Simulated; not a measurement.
Consider the atomization: `BCC(C)=S` → B• + 3 C• + 7 H• + S•.

Computed with an electronic-structure code on PBE0-D4/def2-TZVP structures; ΔE is electronic, products minus reactants. CCSD(T)/CBS is the MP2 limit (def2-TZVPP, def2-QZVPP) plus CCSD(T) − MP2 in def2-TZVPP, frozen cores. This one scheme is used for every species, atoms too. Functionals use def2-TZVPP. B3LYP here is the variant with VWN-RPA as its local correlation; programs differ in this. Open shells (•) are unrestricted, without spin–orbit coupling. Spin–orbit coupling would lower the free atoms: a little for B, C, S. Each species was taken in one conformer, which may not be the lowest.

```
             level  ΔE (kJ/mol)  difference from CCSD(T)/CBS
         r2SCAN-D4       4620.4                         42.9
          B3LYP-D4       4602.1                         24.6
           ωB97X-V       4599.0                         21.5
           ωB97M-V       4612.8                         35.3
            B2PLYP       4551.1                        -26.4
            r2SCAN       4614.1                         36.6
             B3LYP       4561.2                        -16.3
     HF/def2-TZVPP       3444.7                      -1132.8
SCS-MP2/def2-TZVPP       4518.0                        -59.5
     HF/def2-QZVPP       3448.8                      -1128.7
       CCSD(T)/CBS       4577.5                            0
```

Largest T1 diagnostic among the species: 0.015.

From PBE to PBE0 (25 % exact exchange), in def2-TZVPP and without D4, ΔE moves by −61.3 kJ/mol: exact exchange takes away binding that semilocal exchange gives to molecules. In def2-TZVPP, CCSD(T) changes the Hartree–Fock value by +1028.6 kJ/mol (the triples alone add +68.4 kJ/mol) and MP2 changes it by +1097.5 kJ/mol; breaking electron pairs costs correlation energy, which Hartree–Fock lacks. The D4 term adds +40.9 kJ/mol with B3LYP and +21.5 kJ/mol with PBE0; it sums over pairs of atoms, weighted by their polarisabilities, and B3LYP, whose exchange is more repulsive, gets the larger term.

For atomizations the MP2-based limit and the directly extrapolated one differ by several kJ/mol either way, and by 10 to 25 for some Ge, Se and Sn compounds, so smaller differences from it don't rank the levels.

Wall times of runs on species here (12 atoms): PBE0-D4/def2-TZVPP single point, 3.5 s; B3LYP-D4/def2-TZVPP single point, 6 s; wB97X-V/def2-TZVPP single point, 9.5 s; wB97M-V/def2-TZVPP single point, 14 s; PBE0-D4/def2-TZVP relaxation, 52 s; CCSD(T)/def2-TZVPP single point, 3.1 min. They ran on 4 threads of Arm Neoverse V1. The hosts were shared, so the times are rough. The program was a development build.
